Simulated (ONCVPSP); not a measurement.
actinium (Ac): one change to an ONCV potential, before and after

- Element: Ac
- Generator: ONCVPSP 4.0.1
- Type: optimised norm-conserving Vanderbilt (ONCV)
- Functional: PBE
- Relativity: scalar-relativistic
- Frozen core: [Xe] 4f14 5d10
- Valence charge: 11
- Reference configuration: 6s2 6p6 6d1 7s1 (charge +1)
- Partial waves: 6s+7s: rc 2.65 bohr, ncon 4, nbas 7, qcut 3.4 1/bohr, 2 projectors; 6p: rc 3.35 bohr, ncon 4, nbas 7, qcut 4.7 1/bohr, 2 projectors, debl 0.5 Ha; 6d: rc 2.85 bohr, ncon 4, nbas 7, qcut 3.2 1/bohr, 2 projectors, debl 3.6 Ha; f scattering state at 0.04 Ha: rc 3.30 bohr, ncon 4, nbas 8, qcut 3.2 1/bohr, 2 projectors, debl 1 Ha
- Local potential: polynomial inside 1.65 bohr (lpopt 4, dvloc0 4 Ha)
- Core correction: none

In the p channel the program set the typed energies aside and used -0.951, 0.050 Ha. In the f channel the program set the typed energies aside and used -0.206, 0.794 Ha.

All-electron outer shells of the reference configuration (PBE, scalar-relativistic, ld1.x):

```json
{"shell": "6s", "level (eV)": "-46.37", "outermost node (bohr)": "0.84", "outermost maximum (bohr)": "1.45"}
{"shell": "6p", "level (eV)": "-25.87", "outermost node (bohr)": "0.95", "outermost maximum (bohr)": "1.75"}
{"shell": "7s", "level (eV)": "-8.67", "outermost node (bohr)": "1.89", "outermost maximum (bohr)": "3.57"}
{"shell": "6d", "level (eV)": "-7.45", "outermost node (bohr)": "1.17", "outermost maximum (bohr)": "2.55"}
```

Change: s: qcut 4.7; p: qcut 6.5; d: qcut 4.4; f: qcut 4.4.

Cutoffs: the cutoffs (Ha) at which the residual kinetic energy of the hardest occupied pseudo-wave falls to 1 and 0.1 mHa per electron; they do not see the model core or the augmentation charge, which bear on the density cutoff. Errors are all-electron minus pseudo energies relative to the spin-unpolarised reference configuration.

Q: Predict the effect on cutoff, ghosts and configuration errors.

A: The potential gets neither clearly harder nor softer (5.6 Ha and 18 Ha → 7.5 Ha and 9.3 Ha); a bound ghost appears in p, which as a rule spoils a file; of the 4 tests that both files solve, the error grows in 1 and shrinks in 2 by more than 15 % and 0.3 meV (median size 7.8 → 6.0 meV); the range in which the p phases agree narrows (upper end 2.2 → -0.4).

```tsv
quantity	base	changed
cutoff, loose	5.6 Ha	7.5 Ha
cutoff, tight	18 Ha	9.3 Ha
loose cutoff by channel	s 5.6 Ha, p 4.1 Ha, d 3.8 Ha	s 7.5 Ha, p 5.1 Ha, d 3.8 Ha
bound ghosts	none	p
GHOST(+) flags under 300 eV	none	s at 122.9 eV
error for 6s2 6p6 6d1 7s2, meV [ΔE -6.26 eV]	+1.0	+1.4
error for 6s2 6p6 6d1 7s0, meV [ΔE 11.25 eV]	-3.2	-2.4
error for 6s2 6p6 6d0 7s0, meV [ΔE 28.33 eV]	+13	+13
error for 6s2 6p6 6d2 7s0, meV [ΔE 1.30 eV]	-12	-9.5
s: phases at 2.68 bohr within 0.05 rad from the reference energy up to (Ha; the scan ends near 5)	2.8	3.4
p: phases at 3.41 bohr within 0.05 rad from the reference energy up to (Ha; the scan ends near 5)	2.2	-0.4
d: phases at 2.90 bohr within 0.05 rad from the reference energy up to (Ha; the scan ends near 5)	1.6	1.6
f: phases at 3.35 bohr within 0.05 rad from the reference energy up to (Ha; the scan ends near 5)	2.1	2.0
```

Base: The cutoffs count occupied waves only; projector 2 of the f channel, the hardest unoccupied one, needs 31 Ha at the loose tolerance. Changed file: The cutoffs count occupied waves only; projector 2 of the f channel, the hardest unoccupied one, needs 20 Ha at the loose tolerance. A true bound ghost makes a file unfit for plane-wave use even where its test errors are small: the radial tests pick states by their node count and pass the ghost by.

Time and hardware: two timed runs behind this took 8.3 s of wall time each, on one thread (processor not recorded).
